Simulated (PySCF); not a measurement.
This PySCF input asks for the NMR shieldings of SMILES CSCB(C)[C@@H](C)C(F)F, C6H13BF2S; the geometry comes from GFN2-xTB.

```python
import basis_set_exchange as bse
import numpy as np
from pyscf import gto, dft
from pyscf.prop import nmr

atoms = """
C     3.225884    0.831531    0.441390
S     2.174707    0.126449   -0.864180
C     1.069335   -0.945557    0.165102
B    -0.351378   -0.817462   -0.509062
C    -0.829354   -1.918457   -1.520105
C    -1.299680    0.434434   -0.223974
C    -2.398217    0.015619    0.774050
C    -0.608760    1.690409    0.291695
F    -0.103170    1.527975    1.545090
F    -1.486918    2.725960    0.392687
H     3.768923    0.032911    0.938985
H     2.612529    1.380031    1.150466
H     3.922142    1.503788   -0.049972
H     1.126961   -0.541235    1.172448
H     1.507729   -1.942899    0.157925
H    -1.875172   -1.845490   -1.805992
H    -0.642430   -2.929826   -1.164372
H    -0.239764   -1.815595   -2.432625
H    -1.797540    0.746590   -1.148981
H    -3.091372    0.838123    0.936505
H    -1.954910   -0.258401    1.728636
H    -2.949728   -0.837638    0.390205
H     0.215430    2.025723   -0.355841
"""
names = dict.fromkeys(["C", "S", "B", "F", "H"], "pcSseg-1")
basis = {el: gto.basis.parse(bse.get_basis(n, elements=[el], fmt="nwchem")) for el, n in names.items()}
mol = gto.M(atom=atoms, basis=basis, charge=0, verbose=0)
mf = dft.RKS(mol, xc="PBE0")
mf.grids.level = 2
mf.grids.alignment = dft.numint.BLKSIZE   # the property module wants whole blocks of grid points
mf.conv_tol = 1e-9
mf.kernel()

calc = nmr.RKS(mf)   # GIAO
C = mf.mo_coeff
Co = C[:, mf.mo_occ > 0]
resp = mf.gen_response(singlet=True, hermi=2)
def vind(x):   # induced exchange potential for any number of trial vectors
    d = np.einsum("pi,xij,qj->xpq", C, 2 * x.reshape(-1, C.shape[1], Co.shape[1]), Co, optimize=True)
    return np.einsum("xpq,pi,qj->xij", resp(d - d.transpose(0, 2, 1)), C, Co, optimize=True).ravel()
mo1, _ = nmr.rhf.solve_mo1(calc, with_cphf=vind)
sigma = calc.kernel(mo1)
for i, s in enumerate(sigma):   # ppm
    print("%2d %-2s %9.2f" % (i, mol.atom_pure_symbol(i), np.trace(s) / 3))
```

Question: What does it print?

Answer: 
```
 0 C     161.61
 1 S     607.99
 2 C     155.09
 3 B      22.99
 4 C     172.23
 5 C     144.57
 6 C     181.67
 7 C      63.34
 8 F     325.42
 9 F     308.82
10 H      29.26
11 H      29.34
12 H      29.83
13 H      29.58
14 H      28.63
15 H      30.75
16 H      30.83
17 H      31.04
18 H      29.75
19 H      29.89
20 H      30.84
21 H      30.92
22 H      24.47
```

These numbers come from an equivalent density-fitted implementation of the same equations, which agrees with the script to about 0.01 ppm for H and up to a few tenths of a ppm for heavy atoms, so last digits may differ.

Size and cost of the density-fitted run: 242 basis functions, 61 s wall time on 1 thread of an Arm Neoverse V2, shared host; peak memory 1 GiB.
